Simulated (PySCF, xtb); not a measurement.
C₃H₂O, SMILES C(=C=O)=C.

GFN2-xTB (xtb) at its own geometry gives an orbital gap of 1.72 eV and a dipole moment of 2.87 D.

Geometry optimised at r2SCAN-D4/def2-SVP.

Question: What does PBE/def2-TZVPD in PySCF give? (Estimate from the structure and the level; the computed values follow.)

Answer: gap 1.89 eV (levels -5.66 and -3.77 eV), dipole 2.41 D.
